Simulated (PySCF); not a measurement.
## Bond curve of GeAt

Set-up: basis Ge cc-pVDZ-PP with ECP10, At cc-pVDZ-PP with ECP60; scalar-relativistic core potentials; PySCF 2.14. Energies in eV from Ge + At in their ground configurations at the same level. State: ²Π (doublet), unpaired electrons π ↑.

```tsv
R (Å)	UHF-CCSD(T)	r²SCAN
2.270		-1.952
2.376	-1.955	-2.514
2.482	-2.292	-2.814
2.561	-2.417	-2.917
2.640	-2.462	-2.944
2.719	-2.447	-2.914
2.825	-2.359	-2.811
2.957	-2.179	-2.616
3.115	-1.905	-2.330
3.326		-1.921
```

Problem. Put a parabola through the three lowest points of the UHF-CCSD(T) curve and estimate Re, k and ωe (reduced mass 54.67 u; 1 eV/Å² = 0.16022 mdyn/Å; ωe = 1302.8·√(k/μ) cm⁻¹).

Solution. Through R = 2.561, 2.64, 2.719 Å the second-order coefficient is 4.81 eV/Å², so Re ≈ 2.660 Å, k ≈ 1.54 mdyn/Å and ωe ≈ 219 cm⁻¹. A polynomial fit of higher order to the unrounded UHF-CCSD(T) energies gives Re = 2.656 Å, k = 1.44 mdyn/Å, ωe = 211 cm⁻¹; anharmonicity and rounding make the difference.

The higher-order fit for each curve: UHF-CCSD(T): Re = 2.656 Å, ωe = 211 cm⁻¹, De = 2.46 eV; r²SCAN: Re = 2.634 Å, ωe = 214 cm⁻¹, De = 2.94 eV.

Correlated steps freeze 8 core orbitals. Correlated levels converge slowly with the basis: in double zeta they bind strong bonds too weakly, by up to about 1 eV, and carry superposition errors of some tenths. Spin–orbit coupling is left out, which matters for elements this heavy, above all for dissociation energies. The state was picked by a PBE0 search and need not be the measured ground state.
